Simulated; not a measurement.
Po8+, configuration [Xe] 4f14 5d8.

Method: Dirac Kohn-Sham, relativistic LDA (MacDonald-Vosko exchange, VWN5 correlation), spin-unpolarised, spherical densities, finite nucleus; open shells fill j = l - 1/2 first; Fermi nuclear charge, rms radius 5.5628 fm; computed with a radial shooting solver on a logarithmic mesh with Libxc functionals.

Energy parts (eV):
| part | energy |
|---|---|
| total | -603099.49 |
| kinetic | 704665.18 |
| electron-nucleus | -1521149.13 |
| Hartree | 222697.22 |
| exchange-correlation | -9312.75 |

Orbitals (lengths in bohr, moments of r in powers of bohr; r(90%) holds 90 % of the orbital's charge):
1s1/2: occ. 2; eigenvalue (eV) -92460.61; <r> 0.01562; <r^4> 3.195e-07; r(90%) 0.0287
2s1/2: occ. 2; eigenvalue (eV) -16786.84; <r> 0.06496; <r^4> 0.00004522; r(90%) 0.102
2p1/2: occ. 2; eigenvalue (eV) -16159.52; <r> 0.05314; <r^4> 0.00002645; r(90%) 0.0890
2p3/2: occ. 4; eigenvalue (eV) -13738.54; <r> 0.06226; <r^4> 0.00004370; r(90%) 0.101
3s1/2: occ. 2; eigenvalue (eV) -4162.699; <r> 0.1688; <r^4> 0.001622; r(90%) 0.249
3p1/2: occ. 2; eigenvalue (eV) -3875.239; <r> 0.1592; <r^4> 0.001396; r(90%) 0.240
3p3/2: occ. 4; eigenvalue (eV) -3330.628; <r> 0.1758; <r^4> 0.002018; r(90%) 0.263
3d3/2: occ. 4; eigenvalue (eV) -2855.872; <r> 0.1523; <r^4> 0.001308; r(90%) 0.237
3d5/2: occ. 6; eigenvalue (eV) -2740.115; <r> 0.1574; <r^4> 0.001459; r(90%) 0.243
4s1/2: occ. 2; eigenvalue (eV) -1054.302; <r> 0.3711; <r^4> 0.03490; r(90%) 0.532
4p1/2: occ. 2; eigenvalue (eV) -928.0264; <r> 0.3713; <r^4> 0.03640; r(90%) 0.539
4p3/2: occ. 4; eigenvalue (eV) -792.4658; <r> 0.4061; <r^4> 0.05166; r(90%) 0.588
4d3/2: occ. 4; eigenvalue (eV) -585.7889; <r> 0.4082; <r^4> 0.05796; r(90%) 0.607
4d5/2: occ. 6; eigenvalue (eV) -560.3240; <r> 0.4192; <r^4> 0.06421; r(90%) 0.623
4f5/2: occ. 6; eigenvalue (eV) -290.1372; <r> 0.4248; <r^4> 0.08706; r(90%) 0.670
4f7/2: occ. 8; eigenvalue (eV) -284.1346; <r> 0.4307; <r^4> 0.09183; r(90%) 0.679
5s1/2: occ. 2; eigenvalue (eV) -281.3953; <r> 0.8040; <r^4> 0.7395; r(90%) 1.14
5p1/2: occ. 2; eigenvalue (eV) -236.0586; <r> 0.8478; <r^4> 0.9397; r(90%) 1.21
5p3/2: occ. 4; eigenvalue (eV) -207.8666; <r> 0.9272; <r^4> 1.338; r(90%) 1.32
5d3/2: occ. 4; eigenvalue (eV) -141.6159; <r> 1.073; <r^4> 2.549; r(90%) 1.56
5d5/2: occ. 4; eigenvalue (eV) -137.5726; <r> 1.100; <r^4> 2.811; r(90%) 1.60

The highest occupied level is 5d5/2 at -137.57 eV. The density falls to 0.001 e/bohr^3 at r = 2.51 bohr. Summed over all electrons, <r^2> = 24.61 bohr^2, which gives a Langevin (diamagnetic) susceptibility term of -19.5 x 10^-6 cm^3/mol.

Time and hardware: the run behind this needed 0.15 s on one thread (processor not recorded).
